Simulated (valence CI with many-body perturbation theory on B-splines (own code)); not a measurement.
# Fm XXXVIII: what the settings do

Calculated by relativistic CI+MBPT: three valence electrons over a frozen Dirac-Fock core [Kr] 4d10 4f14, radial functions for each j: 6 s, 6 p, 5 d, 3 f, 1 g, with the one-electron correlation potential Σ1, the two-electron term Σ2, the three-electron term Σ3, Breit, model QED; selected CI, second order for the rest, scaled by the run's own slope (own B-spline code, finite nucleus).

No measured spectrum was set against this ion. As an estimate, large intervals hold to a few tenths of a per cent, small ones and those within an open d or f shell to about a per cent. The list stops below the first excitations out of the core.

The reference run has the lowest level (5s^2 5p1/2) J=1/2 and an ionisation energy of 1431.66 eV. Its largest variational space holds 1873 state functions.

Levels are named by their leading jj configuration (3d3/2^4 stands for four electrons in 3d with j = 3/2), which in mixed levels can hold well under half, so a name can repeat and another be missing. Letters in brackets count levels of one name in rising energy.

Changed runs:
A. scale of Σ1 1 → 0
B. lowest core n in screening and Σ2 2 → 1
C. Davidson tolerance 2e-05 → 0.0003; logarithmic knot step 0.27 → 0.33
D. closed core [Kr] 4d10 4f14 → [Kr] 4d10 4f14 5s1 (bad on purpose)

Excitation energies of the reference run in cm⁻¹, and shifts in cm⁻¹:

| Level | Reference | A | B | C |
| --- | --- | --- | --- | --- |
| (5s 5p1/2^2) J=1/2 | 683649 | +117 | -0.1 | -7.8 |
| (5s^2 5p3/2) J=3/2 | 1018970 | -6532 | -0.5 | -7.3 |
| (5s 5p1/2 5p3/2) J=3/2 [a] | 1622580 | -6337 | -0.2 | -14 |
| (5s 5p1/2 5p3/2) J=5/2 | 1673260 | -6395 | -0.3 | -15 |
| (5s 5p1/2 5p3/2) J=3/2 [b] | 1737190 | -6454 | -0.6 | -15 |
| (5s 5p1/2 5p3/2) J=1/2 | 1743150 | -6392 | -0.7 | -15 |
| Ionisation energy (eV) | 1431.66 | -3.26 | -0.00013 | -0.0057 |

Run D: It gave no result: the perturbation theory needs a core of closed shells. The program said: "the core must hold closed shells only".

Time and hardware: 4 of the runs behind this took 76 to 88 s of wall time each, on one thread of Arm Neoverse V1. The hosts were shared with other jobs.
